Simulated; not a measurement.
Reactions of `[NH2][Mg][Br]`.

Isolated molecules relaxed with PBE0-D4/def2-TZVP; ΔE leaves out vibrations. CBS: MP2 limit from def2 TZ/QZ plus the TZ coupled-cluster correction, frozen cores. This one scheme is used for every species, atoms too. Functionals use def2-TZVPP. B3LYP here is the variant with VWN-RPA as its local correlation; programs differ in this. No spin–orbit coupling; open shells (•) take unrestricted orbitals. Spin–orbit coupling would lower the free atoms: clearly for Br. Elements past krypton have def2 core potentials. For Br, Mg, Mo outer-core shells are correlated without core-valence functions, so the limit isn't a true one: a few kJ/mol of doubt a bond, and 10 to 20 or more in all where bonds break to atoms. Scalar relativity is left out up to krypton. Each species was taken in one conformer, which may not be the lowest.

```csv
reaction,HF/CBS(def2) (kJ/mol),B3LYP-D4 (kJ/mol)
`[NH2][Mg][Br]` + CH₃OH → `C[O][Mg][NH2]` + HBr,113,91
`[NH2][Mg][Br]` + CH₃SH → `C[S][Mg][NH2]` + HBr,118,96
`[NH2][Mg][Br]` + `[F][Mo]([F])(=[S])=[S]` → `[F][Mg][Br]` + `[NH2][Mo]([F])(=[S])=[S]`,-96,-91
`[NH2][Mg][Br]` + H₂O → `[OH][Mg][Br]` + NH₃,-68,-62
`[NH2][Mg][Br]` + CH₃OH → `C[O][Mg][Br]` + NH₃,-67,-62
`[NH2][Mg][Br]` → Br• + `[NH2][Mg]`•,331,414
`[NH2][Mg][Br]` → Br• + 2 H• + Mg (atom) + N•,957,1388
`[NH2][Mg][Br]` + H₂ → `[MgH][Br]` + NH₃,16,32
`[NH2][Mg][Br]` + `[SiH3]N[SiH3]` → `[NH2][Mg][N]([SiH3])[SiH3]` + HBr,145,116
`[NH2][Mg][Br]` + H–F → `[F][Mg][Br]` + NH₃,-131,-123
```

Problem. Give the CCSD(T)/CBS values in the same order. (Estimate.)

Solution. Computed: 93, 96, -97, -61, -62, 450, 1416, 38, 109, -116 kJ/mol.

Largest T1 diagnostic: 0.025, for `[F][Mo]([F])(=[S])=[S]`.

Wall times of runs on species here (2 to 13 atoms): PBE0-D4/def2-TZVPP single point (19 runs), 0.05 to 23 s each on 2 to 4 threads; PBE0-D4/def2-TZVP vibrational analysis (19 runs), 0.15 s to 4.4 min each on 2 to 4 threads, plus one NVIDIA H100 GPU for one of the runs. They ran on various AMD EPYC, Arm Neoverse and Intel Xeon processors (where recorded). Some hosts and some GPUs were shared with other jobs. The program was a development build.
